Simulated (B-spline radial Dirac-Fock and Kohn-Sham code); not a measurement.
## Bh⁹⁷⁺: scattering cross sections and density moments

System: bohrium as Bh⁹⁷⁺, [He] 2s2 2p6 (predicted ground configuration).

The run's input, task.json:

```json
{"items": [{
  "Z": 107,
  "q": 97,
  "cfg": [[1, 0, 2], [2, 0, 2], [2, 1, 6]],
  "A": 270,
  "rrms": 5.9733,
  "do": ["scatter"],
  "s": [0.0, 0.1, 0.12, 0.15, 0.18, 0.22, 0.26, 0.32, 0.39, 0.48, 0.58, 0.71, 0.86, 1.05, 1.28, 1.56, 1.9, 2.31, 2.82, 3.44, 4.19, 5.1, 6.21],
  "pz": [0, 0.1, 0.2, 0.3, 0.4, 0.5, 0.6, 0.8, 1.0, 1.2, 1.4, 1.6, 1.8, 2.0, 2.5, 3.0, 4.0, 5.0, 7.0, 10.0, 15.0, 20.0, 30.0, 40.0, 60.0, 100.0],
  "hv_scatter": [1000, 8047.8, 10000, 17479.3, 100000, 200000, 500000, 1000000]
}]}
```

Command: `python xray_run.py task.json out`

The computed values come from a radial atomic solver: Dirac-Fock orbitals of the configuration average with a finite nucleus.

```
Sum of ⟨r⟩                          : 0.3609 bohr
Sum of ⟨r²⟩                         : 0.01831 bohr²
Sum of ⟨1/r⟩                        : 620.82 per bohr
Langevin diamagnetic susceptibility : -0.0145 × 10⁻⁶ cm³/mol
Lamb shielding (α²/3)Σ⟨1/r⟩         : 11020 ppm
```

Coherent scattering is the Thomson cross section weighted by f₀², without anomalous dispersion; incoherent scattering is Klein-Nishina weighted by S. The Lamb formula is the non-relativistic shielding expression. Electron correlation is left out. A dash stands where the photon energy is too low for the impulse approximation behind that column.

```
hν (keV)  coherent (b)  incoherent (b)  incoherent per electron (b)
       1         66.52               –                            –
  8.0478         66.15               –                            –
      10         65.94               –                            –
 17.4793         64.78               –                            –
     100         34.36               –                            –
     200         14.40               –                            –
     500         3.514           2.300                        0.230
    1000         1.042           1.906                        0.191
```

Incoherent scattering overtakes coherent scattering between 500 and 1000 keV.
